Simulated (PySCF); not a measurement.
Ga(H)(OH)2(PH3) (GaH6O2P), SMILES P.[OH][GaH][OH] (of its parts, which are bonded in the computed structure), neutral, multiplicity 1.

Coordinates come from a PBE-D3(BJ)/def2-SVP optimisation. The structure was generated by enumeration; whether it is a known compound was not checked. One conformer was computed; it need not be the lowest.

These are TDA-PBE/def2-SVPD (PySCF) values and carry that method's errors.

Vertical excitations. 

```tsv
state	energy (eV)	λ (nm)	f	main pairs
S1	5.50	226	0.015	HOMO→LUMO 74 %, HOMO→LUMO+1 16 %
S2	5.66	219	0.013	HOMO−1→LUMO 88 %
S3	5.73	216	0.014	HOMO→LUMO+2 87 %
S4	5.80	214	0.001	HOMO−1→LUMO+1 96 %
S5	5.93	209	0.011	HOMO−1→LUMO+2 62 %, HOMO→LUMO+1 18 %
S6	5.99	207	0.137	HOMO→LUMO+1 35 %, HOMO−1→LUMO+2 28 %, HOMO→LUMO+3 19 %, HOMO→LUMO 8 %
S7	6.19	200	0.037	HOMO→LUMO+3 57 %, HOMO−2→LUMO 21 %
S8	6.30	197	0.044	HOMO−2→LUMO 45 %, HOMO−1→LUMO+3 28 %, HOMO→LUMO+3 8 %
S9	6.39	194	0.003	HOMO−2→LUMO+1 84 %
S10	6.46	192	0.000	HOMO→LUMO+4 90 %
T1	5.11	243	0	HOMO→LUMO 86 %
T2	5.28	235	0	HOMO→LUMO+1 82 %
T3	5.43	228	0	HOMO−1→LUMO 89 %
T4	5.57	223	0	HOMO→LUMO+2 91 %
```
Triplets are in the Tamm–Dancoff approximation.
